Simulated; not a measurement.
Results at the PBE0-D4/def2-TZVP geometry: HOMO energy (ωB97M-V/def2-TZVPP) -8.67 eV; LUMO energy (PBE/def2-TZVPP) -1.92 eV; LUMO energy (PBE0/def2-TZVPP) -1.14 eV.

Each molecule was computed in one conformer, which needn't be the lowest.

(1) Which molecule gave them?
A. `C1N[SiH2][Te]1`
B. `N=C[Te][SiH3]`
C. `FC[SiH2]S`
D. `BC(=C)SC`

Answers

(1) B. The others give `FC[SiH2]S`: -9.73, -0.75, 0.15; `C1N[SiH2][Te]1`: -8.14, -2.01, -1.19; `BC(=C)SC`: -8.34, -3.14, -2.19.

Wall-clock time of a run on species here: PBE0-D4/def2-TZVP vibrational analysis, 1.8 min. It ran on 2 threads of Arm Neoverse V2. Shared host; development build.
